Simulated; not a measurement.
Program: an electronic-structure code. Geometries: PBE0-D4/def2-TZVP. ΔE: electronic, gas phase. CBS: MP2 limit from def2 TZ/QZ plus the TZ coupled-cluster correction, frozen cores. This one scheme is used for every species. DFT in def2-TZVPP. B3LYP here is the variant with VWN-RPA as its local correlation; programs differ in this. Each species was taken in one conformer, which may not be the lowest. Close contacts that the SMILES don't draw, and that count in the energies: O···Al 2.06 Å in `C[CH]([AlH2])OC=O`.

Reaction (substitution at a C–C bond): `C[CH]([AlH2])CO` + `O=CO` → `C[CH]([AlH2])OC=O` + CH₃OH

| level | ΔE (kcal/mol) | difference from CCSD(T)/CBS |
| --- | --- | --- |
| PBE-D4 | 10.0 | -0.3 |
| r2SCAN-D4 | 8.8 | -1.5 |
| PBE0-D4 | 11.2 | 0.9 |
| B3LYP-D4 | 8.7 | -1.6 |
| ωB97X-V | 9.7 | -0.6 |
| PBE | 10.1 | -0.2 |
| r2SCAN | 8.9 | -1.4 |
| B3LYP | 8.8 | -1.5 |
| HF/def2-TZVPP | 9.6 | -0.7 |
| MP2/def2-TZVPP | 11.4 | 1.1 |
| SCS-MP2/def2-TZVPP | 10.2 | -0.1 |
| CCSD/def2-TZVPP | 10.5 | 0.2 |
| CCSD(T)/def2-TZVPP | 10.1 | -0.2 |
| HF/def2-QZVPP | 9.3 | -1.0 |
| HF/CBS(def2) | 9.3 | -1.0 |
| CCSD/CBS(def2) | 10.7 | 0.4 |
| CCSD(T)/CBS | 10.3 | 0 |

Largest T1 diagnostic among the species: 0.016.

From PBE to PBE0 (25 % exact exchange), in def2-TZVPP and without D4, ΔE moves by +1.2 kcal/mol.

CCSD(T)/CBS has its own doubt, a few kJ/mol and more with outer-core shells, so smaller differences from it don't rank the levels.

Wall-clock times of runs on species here (5 to 14 atoms): PBE-D4/def2-TZVPP single point (4 runs), 1.4 to 2.7 s each on 2 to 4 threads; CCSD(T)/def2-QZVPP single point (2 runs), 87 s to 8 min each on 2 threads. They ran on various AMD EPYC, Arm Neoverse and Intel Xeon processors (where recorded). Some hosts were shared with other jobs. The program was a development build.
